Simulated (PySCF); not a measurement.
Species: C4H8Si.
Atom-mapped SMILES: `[SiH3:1][CH2:2][CH:3]1[CH:4]=[CH:5]1`

Structure used (GFN2-xTB), in Å, numbered top down from 1:
```xyz
13
C4H8Si angstrom
Si     1.9402   -0.0869    0.3018
C      0.3773   -0.0931   -0.7824
C     -0.8688   -0.4500    0.0031
C     -1.5964    0.5893    0.7998
C     -2.1849    0.2059   -0.2948
H      3.1073    0.2218   -0.5281
H      2.1118   -1.4036    0.9189
H      1.8046    0.9283    1.3490
H      0.4982   -0.8042   -1.6036
H      0.2400    0.8904   -1.2373
H     -0.8655   -1.4762    0.3681
H     -1.5734    1.2026    1.6669
H     -2.9946    0.2763   -0.9793
```

Definitions: NICS(0) = −σiso at the ring centroid; NICS(1) = −σiso and NICS(1)zz = −σzz at ±1 Å along the ring normal z. Level: GIAO PBE0/pcSseg-1 (PySCF, non-relativistic, gas phase) on the GFN2-xTB geometry, one conformer.

Ring bond lengths (Å), with Mayer bond orders in brackets: C3–C4 1.498 (0.93), C4–C5 1.301 (1.74), C5–C3 1.500 (0.93).

Task: What do the NICS probes read (ppm)?

Result: 
```json
{"ring": "C3–C4–C5", "type": "3-membered carbocycle; formal bonds 1 double, 2 single", "NICS(0)": "-29.0", "NICS(1), two faces": "-6.7 / -7.4", "NICS(1)zz, two faces": "-13.4 / -17.0", "rms pucker (Å)": "0.00", "centre to ring atoms, mean (Å)": "0.83"}
```

Task: What do they say, and how far can they be read as aromaticity?

Result: 
- C3–C4–C5: mean NICS(1)zz -15.2 ppm, shielded. C3 has four or more neighbours, and the NICS criterion for π rings isn't applied. The two faces differ by 3.6 ppm, so no symmetry operation interchanges them. NICS(0) lies 22 ppm below the mean NICS(1).

Task: At the first NICS(1) probe listed for ring C3–C4–C5, 1 Å off the ring, what do the in-plane components average?

Result: The isotropic value is a third of the trace: (3 × -6.7 − (-13.4))/2 = -3.4 ppm.

Task: List the ring angles and the Hirshfeld charges of the ring atoms.

Result: 
- C3–C4–C5: C3 51.4° (-0.045 e), C4 64.4° (-0.048 e), C5 64.2° (-0.047 e); sum 180.0° against 180° for a flat convex ring.

Task: How shielded are the nuclei of the rings and their hydrogens (means over atoms taken as equivalent)?

Result: 
| atoms | environment | σ isotropic (ppm) |
| --- | --- | --- |
| C3 | allylic carbon | 170.2 |
| C4 (×2) | alkene CH carbon | 58.1 |
| H11 | methine hydrogen | 30.03 |
| H12 (×2) | vinylic hydrogen | 24.04 |

The PBE0/pcSseg-1 NMR shielding run behind this (13 atoms in its input) took 11 s of wall time on one thread of Arm Neoverse V2, with a peak memory of 0.61 GiB. The host was shared with other jobs.
